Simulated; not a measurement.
Reactions of C2H9AlNP, SMILES `CN(P)[CH2][AlH2]`.

Program: an electronic-structure code. Geometries: PBE0-D4/def2-TZVP. ΔE: electronic, gas phase. CBS: MP2 limit from def2 TZ/QZ plus the TZ coupled-cluster correction, frozen cores. This one scheme is used for every species, atoms too. For atomizations the MP2-based limit and the directly extrapolated one differ by several kJ/mol either way, and by 10 to 25 for some Ge, Se and Sn compounds, so smaller differences from it don't rank the levels. DFT in def2-TZVPP. Open shells (•) are unrestricted, without spin–orbit coupling. Spin–orbit coupling would lower the free atoms: a little for Al, C. Bonds to Ge are less sure, by a few kJ/mol each and by 10 to 20 or more in all where they break to atoms, as the def2 sets lack core-valence functions. Scalar relativity is left out up to krypton. Each species was taken in one conformer, which may not be the lowest.

```json
{"reaction": "`CN(P)[CH2][AlH2]` + `N[SiH2]S` → `N[SiH2][S][AlH2]` + `CN(C)P`", "CCSD(T)/CBS(def2) (eV)": "?"}
{"reaction": "`CN(P)[CH2][AlH2]` → Al• + 2 C• + 9 H• + N• + P•", "CCSD(T)/CBS(def2) (eV)": "47.12"}
{"reaction": "`CN(P)[CH2][AlH2]` + H₂ → `[CH3][AlH2]` + `CNP`", "CCSD(T)/CBS(def2) (eV)": "-1.17"}
{"reaction": "`CN(P)[CH2][AlH2]` + `[NH2][AlH2]` → `[AlH2][NH][AlH2]` + `CN(C)P`", "CCSD(T)/CBS(def2) (eV)": "-1.39"}
{"reaction": "`CN(P)[CH2][AlH2]` + `CB[SiH3]` → `CB[SiH2][AlH2]` + `CN(C)P`", "CCSD(T)/CBS(def2) (eV)": "-0.54"}
{"reaction": "`CN(P)[CH2][AlH2]` + `N[SiH2]N` → `N[SiH2]N[CH2][AlH2]` + `CNP`", "CCSD(T)/CBS(def2) (eV)": "0.08"}
{"reaction": "`CN(P)[CH2][AlH2]` + `OC[SiH2]S` → `[AlH2][O]C[SiH2]S` + `CN(C)P`", "CCSD(T)/CBS(def2) (eV)": "?"}
{"reaction": "`CN(P)[CH2][AlH2]` + `C=N` → `C=[N][AlH2]` + `CN(C)P`", "CCSD(T)/CBS(def2) (eV)": "-1.18"}
{"reaction": "`CN(P)[CH2][AlH2]` + `C[SiH2][GeH2][CH3]` → `[CH3][GeH2][SiH2]P` + `CN(C)[CH2][AlH2]`", "CCSD(T)/CBS(def2) (eV)": "-0.01"}
{"reaction": "`CN(P)[CH2][AlH2]` + `CN1C[SiH2]1` → `PN1C[SiH2]1` + `CN(C)[CH2][AlH2]`", "CCSD(T)/CBS(def2) (eV)": "?"}
```

Fill in the missing values. (An estimate is asked.)

The program gave: `CN(P)[CH2][AlH2]` + `N[SiH2]S` → `N[SiH2][S][AlH2]` + `CN(C)P`: -1.73 eV; `CN(P)[CH2][AlH2]` + `OC[SiH2]S` → `[AlH2][O]C[SiH2]S` + `CN(C)P`: -1.81 eV; `CN(P)[CH2][AlH2]` + `CN1C[SiH2]1` → `PN1C[SiH2]1` + `CN(C)[CH2][AlH2]`: -0.40 eV.

Largest T1 diagnostic: 0.018, for Al•.

Wall times of runs on species here (2 to 15 atoms): PBE0-D4/def2-TZVPP single point (22 runs), 0.05 to 23 s each on 2 to 4 threads, plus one NVIDIA H100 GPU for one of the runs; PBE0-D4/def2-TZVP relaxation (22 runs), 0.15 s to 3.4 min each on 2 to 4 threads, plus one NVIDIA H100 GPU for one of the runs; CCSD(T)/def2-TZVPP single point (22 runs), 0.1 s to 13 min each on 2 to 4 threads, plus one NVIDIA H100 GPU for 2 of the runs; PBE0-D4/def2-TZVP vibrational analysis (19 runs), 0.15 s to 5.3 min each on 2 to 4 threads. They ran on various AMD EPYC, Arm Neoverse and Intel Xeon processors (where recorded). Some hosts and some GPUs were shared with other jobs. The program was a development build.
